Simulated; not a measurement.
Reactions of C6H8N2, SMILES `N#CCCCCC#N`.

Isolated molecules relaxed with PBE0-D4/def2-TZVP; ΔE leaves out vibrations. CCSD(T)/CBS is the MP2 limit (def2-TZVPP, def2-QZVPP) plus CCSD(T) − MP2 in def2-TZVPP, frozen cores. This one scheme is used for every species. DFT in def2-TZVPP. Each species was taken in one conformer, which may not be the lowest.

```csv
reaction,ωB97M-V (kJ/mol),CCSD(T)/CBS(def2) (kJ/mol)
`N#CCCCCC#N` + CH₃OH → `COCCC#N` + `CCC#N`,35,41
`N#CCCCCC#N` → `NNc1ccccc1`,34,48
`N#CCCCCC#N` + `O=CO` → `N#COC=O` + `CCCCC#N`,118,121
`N#CCCCCC#N` + `[AlH3]` → `N#C[CH2][AlH2]` + `CCCC#N`,-50,-48
`N#CCCCCC#N` → `Cc1nccnc1C`,-42,-31
`N#CCCCCC#N` + H₂ → `CCCCC#N` + `C#N`,-24,-26
`N#CCCCCC#N` + CH₄ → `CCCCC#N` + acetonitrile,6,7
```

Largest T1 diagnostic: 0.017, for `N#COC=O`.

Wall-clock times of runs on species here: PBE0-D4/def2-TZVP vibrational analysis (14 runs), 0.15 s to 10 min each. They ran on 2 to 4 threads of various AMD EPYC, Arm Neoverse and Intel Xeon processors (where recorded), plus one NVIDIA H100 GPU for 2 of the runs. Some shared hosts and GPUs; development build.
